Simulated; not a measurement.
Tm2+, configuration [Xe] 4f12 5f1 (not the ground configuration). Calculated with a radial shooting solver on a logarithmic mesh with Libxc functionals: Dirac Kohn-Sham, PBEsol, spin-unpolarised, spherical densities, finite nucleus; open shells are shared between the two j in proportion to 2j + 1; Fermi nuclear charge, rms radius 5.2256 fm.

X-ray form factor f0, the Fourier transform of the density (f0(0) = 67):

sin(theta)/lambda (1/angstrom)  f0 (electrons)
0.05                                    65.889
0.1                                     63.691
0.15                                    61.083
0.2                                     57.978
0.25                                    54.586
0.3                                     51.173
0.4                                     44.867
0.5                                     39.548
0.6                                     35.111
0.8                                     28.127
1                                       23.073
1.25                                    18.917
1.5                                     16.331
2                                       12.840

Run time: the run behind this needed 0.24 s (wall time) on one thread (processor not recorded).
